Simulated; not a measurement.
Reactions of C$_{2}$H$_{6}$O$_{2}$Si$_{2}$ (`O[SiH](O)C#C[SiH3]`).

Calculated with an electronic-structure code (gas phase, PBE0-D4/def2-TZVP geometries, no zero-point term in ΔE). CCSD(T)/CBS is the MP2 limit (def2-TZVPP, def2-QZVPP) plus CCSD(T) − MP2 in def2-TZVPP, frozen cores. This one scheme is used for every species. DFT in def2-TZVPP. For Ge outer-core shells are correlated without core-valence functions, which leaves a few kJ/mol of doubt a bond. Scalar relativity is left out up to krypton. Each species was taken in one conformer, which may not be the lowest.

```csv
reaction,CCSD(T)/CBS(def2) (kcal/mol)
`O[SiH](O)C#C[SiH3]` + `O[SiH](O)S` → `O[SiH](O)S[SiH](O)O` + `C#C[SiH3]`,-10.3
`O[SiH](O)C#C[SiH3]` + H₂ → `O[SiH2]C#C[SiH3]` + H₂O,?
`O[SiH](O)C#C[SiH3]` + GeH₄ → `O[SiH](O)C#[C][GeH3]` + SiH₄,3.9
`O[SiH](O)C#C[SiH3]` + `N[SiH](F)F` → `O[SiH](O)N[SiH](F)F` + `C#C[SiH3]`,-9.3
`O[SiH](O)C#C[SiH3]` → `C#C[SiH3]` + `O[Si]O`,41.6
```

Question: Fill in the missing values. (An estimate is asked.)

Answer: The calculation gave: `O[SiH](O)C#C[SiH3]` + H₂ → `O[SiH2]C#C[SiH3]` + H₂O: +22.0 kcal/mol.

Largest T1 diagnostic: 0.015, for `O[Si]O`.

Wall-clock times of runs on species here: PBE0-D4/def2-TZVP vibrational analysis (10 runs), 0.15 s to 2.5 min each. They ran on 2 to 4 threads of AMD EPYC 7R13 or Arm Neoverse V1 (where recorded), plus one NVIDIA H100 GPU for one of the runs. Some shared hosts and GPUs; development build.
